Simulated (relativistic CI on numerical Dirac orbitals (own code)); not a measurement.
# Level scheme of Am XLVII

These numbers are calculated, not measured: Dirac-Coulomb-Breit CI, KLI orbitals optimised for each configuration, a model potential for QED, unscaled Slater integrals (own radial code, finite nucleus).

Configuration list (outside the closed core [Ar] 3d10): 4s²4p⁶4d¹⁰4f³, 4s²4p⁶4d⁹4f⁴, 4s²4p⁶4d¹⁰4f²5s, 4s²4p⁵4d¹⁰4f⁴, 4s²4p⁶4d¹⁰4f²5p, 4s²4p⁶4d¹⁰4f5s², 4s²4p⁴4d¹⁰4f⁵, 4s4p⁶4d¹⁰4f⁴, 4s²4p⁶4d¹⁰4f5s5p, 4s²4p⁶4d¹⁰4f²5d, 4s²4p⁶4d⁹4f³5s, 4s²4p⁶4d¹⁰4f5p², 4s²4p⁶4d¹⁰4f5s5d, 4s²4p⁶4d⁹4f²5s², 4s²4p⁶4d¹⁰4f²5f, 4s²4p⁶4d⁹4f³5p, 4p⁶4d¹⁰4f⁵, 4s²4p⁶4d¹⁰4f5p5d, 4s²4p⁶4d¹⁰4f²5g, 4s²4p⁶4d¹⁰4f²6s, 4s²4p⁶4d¹⁰4f5d², 4s²4p⁵4d¹⁰4f³5s, 4s²4p⁶4d¹⁰4f²6p, 4s²4p⁵4d¹⁰4f²5s², 4s²4p⁶4d¹⁰4f²6d, 4s²4p⁶4d¹⁰4f²6g, 4s²4p⁶4d¹⁰4f²7s, 4s4p⁶4d¹⁰4f²5s², 4p⁶4d¹⁰4f⁴5s. Levels of other configurations are missing.

| No. | Configuration | Term | J | E (cm⁻¹) | % | Next component (%) |
| --- | --- | --- | --- | --- | --- | --- |
| 41 | 4s²4p⁶4d¹⁰4f³ | ²F° | 7/2 | 615957 | 67 | 21 ²G° |
| 42 | 4d⁹4f⁴(3H) | ⁴H | 9/2 | 2509825 | 22 | 16 ⁶I |
| 43 | 4d⁹4f⁴(3H) | ⁴H | 7/2 | 2523196 | 21 | 20 ⁶H |
| 44 | 4d⁹4f⁴(3H) | ⁴I | 11/2 | 2546365 | 20 | 15 ⁶K |
| 45 | 4d⁹4f⁴(5I) | ⁶H | 5/2 | 2546583 | 27 | 21 ⁴G |
| 46 | 4d⁹4f⁴(5I) | ⁶G | 3/2 | 2556471 | 48 | 29 ⁴F |
| 47 | 4d⁹4f⁴(3F) | ⁴P | 1/2 | 2568417 | 36 | 19 ⁴D |
| 48 | 4d⁹4f⁴(3F) | ⁴D | 3/2 | 2577556 | 20 | 13 ⁴P |
| 49 | 4d⁹4f⁴(5I) | ⁴L | 13/2 | 2584059 | 20 | 19 ⁴K |
| 50 | 4d⁹4f⁴(3F) | ⁴D | 5/2 | 2588247 | 18 | 15 ⁴F |
| 51 | 4d⁹4f⁴(1D) | ²G | 9/2 | 2606073 | 16 | 16 ⁴H |
| 52 | 4d⁹4f⁴(5I) | ⁶I | 11/2 | 2616440 | 25 | 23 ⁶H |
| 53 | 4d⁹4f⁴(3D) | ⁴F | 7/2 | 2635948 | 17 | 14 ⁴D |
| 54 | 4d⁹4f⁴(5I) | ⁶H | 9/2 | 2638225 | 30 | 11 ⁴F |
| 55 | 4d⁹4f⁴(5I) | ⁶I | 13/2 | 2639631 | 29 | 22 ⁶K |
| 56 | 4d⁹4f⁴(5I) | ⁴I | 9/2 | 2648900 | 27 | 14 ²H |
| 57 | 4d⁹4f⁴(5F) | ⁶P | 3/2 | 2650951 | 33 | 25 ⁶D |
| 58 | 4d⁹4f⁴(5G) | ⁶F | 5/2 | 2654773 | 30 | 20 ⁶D |
| 59 | 4d⁹4f⁴(5G) | ⁶F | 7/2 | 2655834 | 19 | 17 ⁴F |
| 60 | 4d⁹4f⁴(5I) | ⁶K | 15/2 | 2661438 | 22 | 19 ⁴K |
| 61 | 4d⁹4f⁴(5I) | ⁶G | 7/2 | 2664238 | 23 | 22 ⁴H |
| 62 | 4d⁹4f⁴(5I) | ⁴G | 5/2 | 2666904 | 24 | 22 ⁶H |
| 63 | 4d⁹4f⁴(3K) | ⁴I | 13/2 | 2673078 | 20 | 18 ⁶H |
| 64 | 4d⁹4f⁴(5I) | ⁴K | 11/2 | 2676862 | 37 | 13 ⁴I |
| 65 | 4d⁹4f⁴(3K) | ⁴H | 7/2 | 2679664 | 37 | 19 ²G |
| 66 | 4d⁹4f⁴(3K) | ⁴L | 17/2 | 2682392 | 25 | 17 ⁴M |
| 67 | 4d⁹4f⁴(5I) | ⁶G | 5/2 | 2689027 | 23 | 22 ⁴D |
| 68 | 4d⁹4f⁴(3K) | ⁴M | 19/2 | 2689401 | 26 | 17 ⁴L |
| 69 | 4d⁹4f⁴(5G) | ⁴D | 1/2 | 2691838 | 30 | 29 ⁶F |
| 70 | 4d⁹4f⁴(3F) | ⁴G | 11/2 | 2692002 | 20 | 13 ⁴I |
| 71 | 4d⁹4f⁴(5I) | ⁴L | 15/2 | 2693361 | 26 | 24 ⁴K |
| 72 | 4d⁹4f⁴(5D) | ⁶D | 7/2 | 2693504 | 25 | 25 ⁴D |
| 73 | 4d⁹4f⁴(1L) | ²N | 21/2 | 2693841 | 29 | 23 ⁴M |
| 74 | 4d⁹4f⁴(3M) | ⁴L | 13/2 | 2695241 | 28 | 26 ²K |
| 75 | 4d⁹4f⁴(3K) | ⁴I | 15/2 | 2696576 | 27 | 20 ²K |
| 76 | 4d⁹4f⁴(3L) | ⁴I | 9/2 | 2696595 | 27 | 22 ⁴H |
| 77 | 4d⁹4f⁴(1G) | ²D | 3/2 | 2698248 | 20 | 19 ⁴D |
| 78 | 4s²4p⁶4d⁹4f⁴ | ⁴H | 11/2 | 2699564 | 20 | 19 ⁶H |
| 79 | 4d⁹4f⁴(1D) | ²F | 7/2 | 2700703 | 16 | 15 ⁶G |
| 80 | 4d⁹4f⁴(3G) | ⁴G | 5/2 | 2703525 | 19 | 15 ²F |
| 81 | 4s²4p⁶4d⁹4f⁴ | ⁴D | 3/2 | 2707855 | 23 | 20 ⁶F |
| 82 | 4d⁹4f⁴(3F) | ⁴H | 13/2 | 2714489 | 19 | 16 ⁴L |
| 83 | 4d⁹4f⁴(3P) | ⁴F | 9/2 | 2715043 | 16 | 15 ⁶D |
| 84 | 4d⁹4f⁴(3P) | ⁴F | 9/2 | 2716019 | 19 | 18 ⁶D |
| 85 | 4d⁹4f⁴(3F) | ²F | 5/2 | 2716337 | 19 | 16 ⁶D |
| 86 | 4d⁹4f⁴(3K) | ⁴H | 11/2 | 2716468 | 18 | 17 ⁴I |
| 87 | 4d⁹4f⁴(3G) | ⁴D | 1/2 | 2720861 | 44 | 19 ²P |
| 88 | 4d⁹4f⁴(3K) | ⁴K | 17/2 | 2722688 | 23 | 22 ²L |
| 89 | 4d⁹4f⁴(5G) | ⁶D | 3/2 | 2728832 | 35 | 20 ⁴D |
| 90 | 4d⁹4f⁴(3F) | ⁴G | 11/2 | 2732048 | 28 | 17 ⁶F |
| 91 | 4d⁹4f⁴(5F) | ⁴G | 7/2 | 2733233 | 23 | 18 ²G |
| 92 | 4d⁹4f⁴(5G) | ⁶D | 1/2 | 2733776 | 43 | 25 ⁴D |
| 93 | 4d⁹4f⁴(5I) | ⁴L | 13/2 | 2735104 | 23 | 17 ⁴I |
| 94 | 4d⁹4f⁴(3P) | ⁴F | 5/2 | 2736295 | 18 | 17 ⁴D |
| 95 | 4d⁹4f⁴(3G) | ⁴I | 15/2 | 2739811 | 26 | 16 ⁴L |
| 96 | 4d⁹4f⁴(3K) | ²M | 17/2 | 2742695 | 30 | 21 ⁴L |
| 97 | 4d⁹4f⁴(3G) | ⁴F | 9/2 | 2744672 | 22 | 17 ²G |
| 98 | 4d⁹4f⁴(5F) | ⁴G | 5/2 | 2744826 | 21 | 18 ⁴F |
| 99 | 4d⁹4f⁴(3F) | ⁴D | 3/2 | 2745149 | 19 | 18 ²D |
| 100 | 4d⁹4f⁴(3F) | ⁴H | 13/2 | 2745171 | 33 | 19 ²I |
| 101 | 4d⁹4f⁴(3K) | ⁴H | 7/2 | 2749074 | 20 | 15 ²G |
| 102 | 4s²4p⁶4d⁹4f⁴ | ²F | 5/2 | 2754220 | 17 | 16 ⁴F |
| 103 | 4d⁹4f⁴(3F) | ⁴G | 9/2 | 2755724 | 20 | 18 ²G |
| 104 | 4d⁹4f⁴(1L) | ²M | 19/2 | 2755870 | 29 | 21 ⁴L |
| 105 | 4d⁹4f⁴(3G) | ⁴I | 11/2 | 2756165 | 28 | 24 ²I |
| 106 | 4d⁹4f⁴(5G) | ⁶H | 13/2 | 2757770 | 24 | 18 ⁴K |
| 107 | 4d⁹4f⁴(5G) | ⁴I | 9/2 | 2761601 | 26 | 15 ²H |
| 108 | 4d⁹4f⁴(3K) | ²L | 15/2 | 2763607 | 31 | 19 ²K |
| 109 | 4s²4p⁶4d⁹4f⁴ | ²I | 13/2 | 2766279 | 21 | 20 ⁶I |
| 110 | 4d⁹4f⁴(3P) | ⁴D | 7/2 | 2767046 | 17 | 16 ⁴H |

Energies count from the lowest computed level; ° marks odd parity. Percentages are summed over parent terms; the parents shown are those of the largest component, closed shells are left out there.

The mean weight of the leading LS term, summed over parents, in these 70 levels is 25 %, and that of the leading jj configuration (from the same eigenvectors) 86 %, so the LS labels are nominal.

At this charge energies of transitions that change n are usually good to better than 1 %, and those within a shell (Δn = 0) to a few per cent.

LS names give the leading component of a level, which can be under half, so a name can repeat, a term be missing and a line seem to break the LS rules.

Cost: the calculation behind this took 29 s on one thread (processor not recorded).
